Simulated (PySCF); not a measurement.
The vertical singlet excitations below were computed for one of the candidates. The calculation used TDDFT PBE0/def2-SVPD, vertical, gas phase, core orbitals frozen in the response (PySCF 2.14.0, density-fitted response routines). Geometries: GFN2-xTB, one conformer each.

```tsv
state	E (eV)	λ (nm)	f
S1	6.18	200.7	0.527
S2	6.41	193.3	0.0030
S3	6.97	177.9	0.0031
S4	7.28	170.4	0.011
S5	7.54	164.5	0.0032
S6	7.58	163.5	0.0049
```

Triplets computed (Tamm–Dancoff): 3.70, 6.00 eV.

Question: Which structure fits? All have the formula C6H8FN.
A. `C=NC(=C)C/C=C\F`
B. `F[C@@H]1CC[C@@H](C#N)C1`
C. `N#C/C=C/CCCF`
D. `[H]/N=C/[C@@H]1[C@@H](F)C12CC2`

Answer: C. Its S1 lies at 6.18 eV; the nearest of the others has S1 at 5.22 eV. S1 is HOMO→LUMO (92%). Löwdin shares by element: HOMO carbon 62% or more, nitrogen 21% (atoms not listed hold the other 17%); LUMO carbon 68% or more, nitrogen 14% (atoms not listed hold the other 18%). At the same level the other candidates give, for their lowest levels:
- `C=NC(=C)C/C=C\F`: 4.31 eV (f 0.036); 5.27 eV (f 0.020); 5.78 eV (f 0.062); 6.30 eV (f 0.051); 6.46 eV (f 0.036); T1 3.27 eV; HOMO -6.82, LUMO -1.14 eV
- `[H]/N=C/[C@@H]1[C@@H](F)C12CC2`: 5.22 eV (f 0.002); 6.68 eV (f 0.154); 7.03 eV (f 0.009); 7.10 eV (f 0.118); 7.41 eV (f 0.043); T1 4.37 eV; HOMO -7.54, LUMO -0.33 eV
- `N#C[C@@H]1CC[C@@H](F)C1`: 7.79 eV (f 0.000); 8.15 eV (f 0.006); 8.20 eV (f 0.005); 8.67 eV (f 0.006); 8.73 eV (f 0.021); T1 6.46 eV; HOMO -9.37, LUMO 0.25 eV

Conformer computed: `[N:1]#[C:2]/[CH:3]=[CH:4]/[CH2:5][CH2:6][CH2:7][F:8]`: C3–C4–C5–C6 -124°, C4–C5–C6–C7 -177°, C5–C6–C7–F8 65°.

Time and hardware: 4 timed runs behind this (TDDFT PBE0/def2-SVPD; inputs of 16 atoms) took 39 to 54 s of wall time each, on one thread of Arm Neoverse V2 or Intel Xeon Platinum 8488C (where recorded). Some hosts were shared with other jobs.
